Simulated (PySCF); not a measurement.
CH7GaO3 (SMILES O.[CH3][Ga]([OH])[OH]), singlet, geometry from GFN2-xTB (such geometries of metal compounds can be far from the true shape). Base run: HF/6-31G in PySCF.

Input for PySCF:
```python
from pyscf import gto, scf, solvent

mol = gto.Mole()
mol.atom = '''
    Ga    0.150258   -0.060657   -0.165190
    C     1.577398    1.320481   -0.532396
    H     2.262735    0.996411   -1.314950
    H     2.151956    1.503287    0.371759
    H     1.114010    2.251723   -0.847183
    O     0.442000   -1.486280    0.863602
    H     1.120546   -2.142496    0.747043
    O    -1.301921   -0.228784   -1.184423
    H    -1.323480   -0.380173   -2.123171
    O    -1.184720    0.635654    1.399099
    H    -1.091458   -0.145411    1.961013
    H    -1.999575    0.509407    0.894540
'''
mol.basis = '6-31g'
mol.charge = 0
mol.spin = 0
mol.verbose = 4
mol.build()

mf = scf.RHF(mol)
mf.kernel()
mf.analyze()
```

The base run was repeated with changes; each row names its change, and settings that it needs were set with it.

| change | ΔE vs base (kJ/mol) | dipole (D) | HOMO-LUMO gap (eV) |
|---|---|---|---|
| base | 0.00 | 1.28 | 13.63 |
| model = C-PCM; solvent = tetrahydrofuran | [?] | [?] | 14.01 |
| model = IEF-PCM; solvent = methanol | [?] | [?] | [?] |
| model = IEF-PCM; solvent = tetrahydrofuran; vdw_scale = 1.1 | -74.2 | 1.61 | 14.01 |
| model = ddCOSMO; solvent = tetrahydrofuran | -37.4 | 1.54 | 13.98 |
| model = IEF-PCM; solvent = tetrahydrofuran; lebedev_order = 11 | -49.9 | 1.54 | 13.95 |
| model = IEF-PCM; solvent = tetrahydrofuran | -52.0 | 1.55 | 13.97 |
| model = IEF-PCM; solvent = tetrahydrofuran; vdw_scale = 1.4 | -27.0 | 1.47 | 13.89 |
| model = IEF-PCM; solvent = dichloromethane | -54.0 | 1.56 | 13.98 |
| model = IEF-PCM; solvent = chloroform | [?] | [?] | [?] |
| model = SS(V)PE; solvent = tetrahydrofuran | -51.6 | 1.54 | 13.96 |
| model = IEF-PCM; solvent = tetrahydrofuran; vdw_scale = 1.0 | -108.2 | 1.67 | 14.04 |

Fill in the missing entries.


- model = C-PCM; solvent = tetrahydrofuran, ΔE vs base (kJ/mol): -56.1
- model = C-PCM; solvent = tetrahydrofuran, dipole (D): 1.59
- model = IEF-PCM; solvent = methanol, ΔE vs base (kJ/mol): -62.0
- model = IEF-PCM; solvent = methanol, dipole (D): 1.62
- model = IEF-PCM; solvent = methanol, HOMO-LUMO gap (eV): 14.05
- model = IEF-PCM; solvent = chloroform, ΔE vs base (kJ/mol): -45.2
- model = IEF-PCM; solvent = chloroform, dipole (D): 1.50
- model = IEF-PCM; solvent = chloroform, HOMO-LUMO gap (eV): 13.92

The base is the gas phase, so ΔE is the electrostatic part of solvation at a fixed geometry, without cavity and dispersion terms.
